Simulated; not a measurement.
Species: Bi VII. Configuration: [Xe] 4f14 5d9 (the NIST ground configuration). All-electron calculation, Dirac Kohn-Sham, exchange-only PBE, spin-unpolarised, spherical densities, finite nucleus; open shells fill j = l - 1/2 first; Fermi nuclear charge, rms radius 5.5211 fm. Program: a radial shooting solver on a logarithmic mesh with Libxc functionals.

Spin-orbit splittings of the eigenvalues, e(l+1/2) - e(l-1/2), with zeta = 2 splitting/(2l+1) and mean radii in bohr:

2p: occ. 6; splitting (eV) 2320; zeta (eV) 1546; <r> j=l-1/2 0.05388; <r> j=l+1/2 0.06293
3p: occ. 6; splitting (eV) 519.4; zeta (eV) 346.2; <r> j=l-1/2 0.1615; <r> j=l+1/2 0.1780
3d: occ. 10; splitting (eV) 110.1; zeta (eV) 44.05; <r> j=l-1/2 0.1545; <r> j=l+1/2 0.1595
4p: occ. 6; splitting (eV) 128.0; zeta (eV) 85.37; <r> j=l-1/2 0.3777; <r> j=l+1/2 0.4124
4d: occ. 10; splitting (eV) 23.91; zeta (eV) 9.565; <r> j=l-1/2 0.4160; <r> j=l+1/2 0.4270
4f: occ. 14; splitting (eV) 5.502; zeta (eV) 1.572; <r> j=l-1/2 0.4375; <r> j=l+1/2 0.4436
5p: occ. 6; splitting (eV) 25.16; zeta (eV) 16.77; <r> j=l-1/2 0.8788; <r> j=l+1/2 0.9632
5d: occ. 9; splitting (eV) 3.336; zeta (eV) 1.334; <r> j=l-1/2 1.149; <r> j=l+1/2 1.181

The run behind this took 0.14 s of wall time on one thread (processor not recorded).
